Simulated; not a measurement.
Problem. Charge is removed step by step from the 7p down level of neutral tennessine, starting from [Rn] 5f14 6d10 7s2 7p(up 3, down 2). Level of theory: scalar-relativistic Kohn-Sham, r2SCAN, spin-polarised, spherical densities, finite nucleus; meta-GGA in the generalised Kohn-Sham scheme; Fermi nuclear charge, rms radius 6.13 fm (estimated from 0.836 A^(1/3) + 0.57 fm) (a radial shooting solver on a logarithmic mesh with Libxc functionals). At the starting occupation the eigenvalue is -5.961 eV. Estimate the energy to remove one whole electron from this level, the eigenvalue at the end, and how far E(n) bends from a straight line.

Solution. Delta-SCF 9.156 eV; final eigenvalue -12.447 eV; the deviation from the straight line is -0.810 eV at 0.5 electron removed, the largest on the grid computed. Slater's transition state (half an electron removed) gives 9.143 eV. Integrating minus the eigenvalue over the occupation (Janak's theorem) gives 9.163 eV. In this scalar-relativistic scheme the density is built from large components alone, so the theorem holds only approximately. The mean slope of the eigenvalue, de/dn, is 6.49 eV per electron.

Run times: 11 timed runs behind this needed 0.4 to 0.44 s of wall time each (median 0.43 s), on one thread (processor not recorded).
